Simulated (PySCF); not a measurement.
Ranking problems on computed properties.

Species are written as SMILES; each is one conformer at its optimised geometry, gas phase (atoms past krypton carry core potentials, spin–orbit coupling is left out); the electronic structure was computed with PySCF and density fitting.

Dipoles, sizes and rotational constants follow the conformer. The torsions of the flexible species, by atom-mapped SMILES:
- `[CH3:1][Si:2]([CH3:3])([CH3:4])[P:5]([P:6]([F:7])[F:8])[Si:9]([CH3:10])([CH3:11])[CH3:12]`: C1–Si2–P5–P6 -60°, Si2–P5–P6–F7 96°, Si2–P5–Si9–C10 -169°
- `[BH2:1][N:2]([BH2:3])[CH2:4][C:5]([F:6])([F:7])[F:8]`: B1–N2–C4–C5 -90°, N2–C4–C5–F6 -59°
- `[CH2:1]=[C:2]([Cl:3])[CH2:4][OH:5]`: C1–C2–C4–O5 126°, H–O5–C4–C2 53°
- `[CH3:1][O:2]/[CH:3]=[CH:4]\[Cl:5]`: C1–O2–C3–C4 0°
- `[CH2:1]=[C:2]([Cl:3])[O:4][CH3:5]`: C1–C2–O4–C5 133°
- `[CH3:1][CH2:2][CH2:3][C@@H:4]([CH3:5])[CH2:6][S@@:7]([CH3:8])=[O:9]`: C1–C2–C3–C4 176°, C2–C3–C4–C5 61°, C3–C4–C6–S7 168°, C4–C6–S7–C8 -171°
- `[F:1][C:2]([Cl:3])([Cl:4])[C:5]([F:6])([Cl:7])[Cl:8]`: F1–C2–C5–F6 61°

Question: Rank by electronic spatial extent ⟨r²⟩ about the centre of nuclear charge, highest first (wB97X-D/def2-SVPD at PBE0-D3(BJ)/def2-SVP geometries).
A. `FC(F)(CN(B)B)F`
B. `C=C(Cl)CO`
C. `C[Si](C)(C)P(P(F)F)[Si](C)(C)C`
D. `Cl/C=C\OC`

Answer: C (3554 bohr²), A (910 bohr²), D (572 bohr²), B (547 bohr²).

Question: By how much do the two ends of that ranking differ?

Answer: By 3007 bohr², between `C[Si](C)(C)P(P(F)F)[Si](C)(C)C` and `C=C(Cl)CO`.

Question: Rank by lowest singlet excitation, lowest first (TDDFT wB97X-D/def2-SVPD at PBE0-D3(BJ)/def2-SVP geometries).
A. `[H][Sn]([H])([H])[C](F)(F)F`
B. `[Si](P([Si](C)(C)C)P(F)F)(C)(C)C`
C. `C=C(Cl)OC`
D. `C=C(Cl)CO`
E. `BN(B)CC(F)(F)F`
F. `CO/C=C\Cl`

Answer: B (4.78 eV), F (6.03 eV), E (6.29 eV), C (6.43 eV), D (6.77 eV), A (8.12 eV).

Question: Rank by static isotropic polarisability, highest first (wB97X-D/def2-SVPD at PBE0-D3(BJ)/def2-SVP geometries).
A. `C#[C][Sn]([C]#C)([C]#C)[C]#C`
B. `BN(CC(F)(F)F)B`
C. `CO/C=C\Cl`
D. `C[Si](C)(C)P(P(F)F)[Si](C)(C)C`

Answer: D (177.4 au), A (119.2 au), B (62.6 au), C (56.1 au).

Question: Give the two extremes of that set as polarisability volumes in Å³.

Answer: `CO/C=C\Cl`: 8.31 Å³; `C[Si](C)(C)P(P(F)F)[Si](C)(C)C`: 26.29 Å³.

Question: Rank by HOMO–LUMO gap, lowest first (wB97X-D/def2-SVPD at PBE0-D3(BJ)/def2-SVP geometries).
A. `[H][Sn]([H])([H])[C](F)(F)F`
B. `C=C(Cl)CO`
C. `BN(B)CC(F)(F)F`
D. `C#[C][Sn]([C]#C)([C]#C)[C]#C`
E. `C[Si](C)(C)P(P(F)F)[Si](C)(C)C`
F. `CO/C=C\Cl`
G. `C=C(Cl)OC`

Answer: E (9.49 eV), F (10.62 eV), G (10.73 eV), B (10.88 eV), D (11.29 eV), C (11.60 eV), A (12.01 eV).

Question: Rank by dipole moment, lowest first (wB97X-D/def2-SVPD at PBE0-D3(BJ)/def2-SVP geometries).
A. `C=C(Cl)CO`
B. `C[Si](C)(C)P(P(F)F)[Si](C)(C)C`
C. `C#[C][Sn]([C]#C)([C]#C)[C]#C`
D. `CO/C=C\Cl`
E. `BN(B)CC(F)(F)F`
F. `[H][Sn]([H])([H])[C](F)(F)F`

Answer: C (0.02 D), D (0.78 D), A (1.59 D), E (1.83 D), F (2.36 D), B (3.70 D).

Question: Give the two extremes of that set in atomic units.

Answer: `C#[C][Sn]([C]#C)([C]#C)[C]#C`: 0.01 au; `C[Si](C)(C)P(P(F)F)[Si](C)(C)C`: 1.45 au.

Question: Rank by smallest rotational constant, highest first (PBE0-D3(BJ)/def2-SVP).
A. `F[C](F)(F)[SnH3]`
B. `CCC[C@@H](C)C[S@@](C)=O`
C. `FC(Cl)(Cl)C(F)(Cl)Cl`
D. `C=C(Cl)CO`
E. `C=C(Cl)OC`
F. `CO/C=C\Cl`
G. `[H][In]([H])([H])(<-[NH3])<-[NH3]`

Answer: E (2.305 GHz), D (2.227 GHz), G (2.103 GHz), F (2.036 GHz), A (1.421 GHz), C (0.849 GHz), B (0.515 GHz).

Question: Give the two extremes of that set in cm⁻¹.

Answer: `CCC[C@@H](C)C[S@@](C)=O`: 0.0172 cm⁻¹; `C=C(Cl)OC`: 0.0769 cm⁻¹.

Wall-clock times: PBE0-D3(BJ)/def2-SVP geometry optimisation (7 runs, 8 to 25 atoms), 12 s to 3.5 min each; TDDFT wB97X-D/def2-SVPD (7 runs, 8 to 30 atoms), 27 s to 7.1 min each. They ran on one thread of various Arm Neoverse processors (where recorded). The times give a sense of scale, and aren't a controlled comparison. Some hosts were shared with other jobs, which can slow a run.
